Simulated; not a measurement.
System: K₂ (charge 0, singlet). 
Coordinates optimised at B3LYP-D3(BJ)/def2-TZVP:
```
K
K 1 3.9725
```

Wanted: vertical electron affinity (to the doublet state of charge -1; a negative value means that the extra electron is unbound and the number depends on the basis; each state is the SCF solution reached for its spin; the UHF <S^2> is 1.22 for the doublet (pure: 0.75); for the doublet T1 is 0.143; for the singlet the Hartree-Fock reference is unstable and T1 is 0.023), in eV. Valence correlation only, unless marked. Open shells are spin-unrestricted. No spin-orbit coupling. The frozen core is the preceding noble-gas configuration, with the filled d and f shells of earlier blocks. The outer core of K, Ca and their heavier congeners is not correlated, a term that matters for these elements. Non-relativistic. Anions need diffuse functions: def2-D sets add few. 

```json
[
 {"level": "PBE/def2-TZVPD", "program": "unnamed code", "vertical electron affinity (eV)": "0.49"},
 {"level": "r2SCAN/def2-TZVPD", "program": "unnamed code", "vertical electron affinity (eV)": "0.54"},
 {"level": "PBE0/def2-TZVPD", "program": "unnamed code", "vertical electron affinity (eV)": "0.50"},
 {"level": "BHLYP/def2-TZVPD", "program": "unnamed code", "vertical electron affinity (eV)": "0.34"},
 {"level": "CAM-B3LYP/def2-TZVPD", "program": "unnamed code", "vertical electron affinity (eV)": "___"},
 {"level": "wB97X-V/def2-TZVPD", "program": "unnamed code", "vertical electron affinity (eV)": "___"},
 {"level": "wB97X/def2-TZVPD", "program": "unnamed code", "vertical electron affinity (eV)": "0.33"},
 {"level": "CCSD/def2-SVPD", "program": "unnamed code", "vertical electron affinity (eV)": "___"},
 {"level": "CCSD/def2-TZVPPD", "program": "unnamed code", "vertical electron affinity (eV)": "0.37"}
]
```

What belongs in the gaps?


- CAM-B3LYP/def2-TZVPD, vertical electron affinity (eV): 0.42
- wB97X-V/def2-TZVPD, vertical electron affinity (eV): 0.32
- CCSD/def2-SVPD, vertical electron affinity (eV): 0.38
